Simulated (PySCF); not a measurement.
Species: C3H10N2Si2.
Bonds: C1–C2 (double), C2–C3, C2–Si4, Si4–N5, N5–Si6, Si6–N7, Si4–N7. Hydrogens: H8, H9 on C1; H10, H11, H12 on C3; H13 on Si4; H14 on N5; H15, H16 on Si6; H17 on N7.

The same species was optimised twice, with GFN2-xTB and with PBE0-D3(BJ)/def2-SVP (PySCF), and the same property calculations (PySCF, gas phase) were run on both structures.

```
      coordinate  GFN2-xTB  PBE0-D3(BJ)/def2-SVP  change
       C1=C2 (Å)     1.325                 1.341  +0.016
      C2–Si4 (Å)     1.883                 1.871  -0.012
      Si6–N7 (Å)     1.737                 1.744  +0.007
      Si4–N5 (Å)     1.744                 1.751  +0.007
      Si4–N7 (Å)     1.744                 1.751  +0.007
      N5–Si6 (Å)     1.738                 1.744  +0.006
       C2–C3 (Å)     1.497                 1.500  +0.003
   N5–Si6–N7 (°)      83.2                  86.4    +3.2
   N5–Si4–N7 (°)      82.8                  86.0    +3.2
  Si4–N7–Si6 (°)      97.0                  93.8    -3.2
  Si4–N5–Si6 (°)      96.9                  93.8    -3.1
   C1–C2–Si4 (°)     121.7                 118.9    -2.8
    C1–C2–C3 (°)     121.8                 123.2    +1.4
   C3–C2–Si4 (°)     116.5                 117.9    +1.4
   C2–Si4–N7 (°)     114.4                 115.3    +0.9
C1–C2–Si4–N5 (°)      -130                  -131      -1
```

Rotational constants: A = 3954, B = 1130, C = 1055 MHz (GFN2-xTB) against A = 3821, B = 1139, C = 1068 MHz (PBE0-D3(BJ)/def2-SVP).

On the GFN2-xTB structure: isotropic polarisability (au) 97.5 [CAM-B3LYP/def2-SVPD]; HOMO (eV) -8.33 [CAM-B3LYP/def2-SVPD]; LUMO (eV) 0.45 [CAM-B3LYP/def2-SVPD]; dipole (D) 0.31 [CAM-B3LYP/def2-SVPD]; HOMO (eV) -6.84 [PBE0/pcSseg-1]; LUMO (eV) -0.50 [PBE0/pcSseg-1]; dipole (D) 0.28 [PBE0/pcSseg-1]; GIAO shielding of C1 (ppm) 52.5 [PBE0/pcSseg-1]; GIAO shielding of C2 (ppm) 28.6 [PBE0/pcSseg-1]; GIAO shielding of C3 (ppm) 163.2 [PBE0/pcSseg-1]; GIAO shielding of Si4 (ppm) 356.2 [PBE0/pcSseg-1]; GIAO shielding of N5/N7 (mean) (ppm) 247.1 [PBE0/pcSseg-1]; GIAO shielding of Si6 (ppm) 368.7 [PBE0/pcSseg-1].

Task: What do these properties become on the PBE0-D3(BJ)/def2-SVP structure?

Result: 
```
                                    property                level  on GFN2-xTB  on PBE0-D3(BJ)/def2-SVP  change
               isotropic polarisability (au)  CAM-B3LYP/def2-SVPD         97.5                     99.3    +1.8
                                   HOMO (eV)  CAM-B3LYP/def2-SVPD        -8.33                    -8.56   -0.23
                                   LUMO (eV)  CAM-B3LYP/def2-SVPD         0.45                     0.48   +0.03
                                  dipole (D)  CAM-B3LYP/def2-SVPD         0.31                     0.65   +0.34
energy, GFN2-xTB geometry as zero (kcal/mol)  CAM-B3LYP/def2-SVPD          0.0                     -3.6    -3.6
                                   HOMO (eV)        PBE0/pcSseg-1        -6.84                    -7.10   -0.26
                                   LUMO (eV)        PBE0/pcSseg-1        -0.50                    -0.50    0.00
                                  dipole (D)        PBE0/pcSseg-1         0.28                     0.63   +0.35
energy, GFN2-xTB geometry as zero (kcal/mol)        PBE0/pcSseg-1          0.0                     -3.5    -3.5
                  GIAO shielding of C1 (ppm)        PBE0/pcSseg-1         52.5                     47.2    -5.3
                  GIAO shielding of C2 (ppm)        PBE0/pcSseg-1         28.6                     25.9    -2.7
                  GIAO shielding of C3 (ppm)        PBE0/pcSseg-1        163.2                    162.4    -0.8
                 GIAO shielding of Si4 (ppm)        PBE0/pcSseg-1        356.2                    354.0    -2.2
        GIAO shielding of N5/N7 (mean) (ppm)        PBE0/pcSseg-1        247.1                    246.6    -0.5
                 GIAO shielding of Si6 (ppm)        PBE0/pcSseg-1        368.7                    371.7    +3.0
```

The heavy atoms differ by 0.053 Å rms after alignment. Among bonds between heavy atoms C1=C2 changes most (+0.016 Å). Changes are differences of the printed values. Neither structure is proved a minimum here.

Shape of the structure used: `[CH2:1]=[C:2]([CH3:3])[SiH:4]1[NH:5][SiH2:6][NH:7]1`: C1–C2–Si4–N5 -131°.

Wall time of the runs with 17 atoms in the input: PBE0/pcSseg-1 NMR shielding (2 runs), 28 to 32 s each; PBE0-D3(BJ)/def2-SVP geometry optimisation, 79 s; TDDFT CAM-B3LYP/def2-SVPD (2 runs), 63 s to 5.1 min each. They ran on one thread of Arm Neoverse V1 or Intel Xeon. The times give a sense of scale, and aren't a controlled comparison. The hosts were shared with other jobs.
